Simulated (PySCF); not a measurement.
PySCF input:

```python
from pyscf import gto, scf, dft

mol = gto.M(
    atom='''
    In   -0.00000000   -0.00000000   -0.27269741
    O     0.00000000    0.00000000    1.67027163
    ''',
    basis='def2-tzvpd',
    ecp='def2-tzvp',
    charge=0,
    spin=1,
    symmetry='C2v',
    verbose=4,
)

mf = dft.UKS(mol, xc='m06l').density_fit(auxbasis='def2-universal-jkfit')
mf.grids.level = 4
mf.conv_tol = 1e-9
mf.max_cycle = 100
mf.max_memory = 1500
mf.kernel()
if not mf.converged:
    mf = mf.newton()
    mf.kernel(mf.make_rdm1())
mf.analyze()
```

### Question
What final total energy does it print?

### Answer
-265.47718 Eh (M06-L/def2-TZVPD).
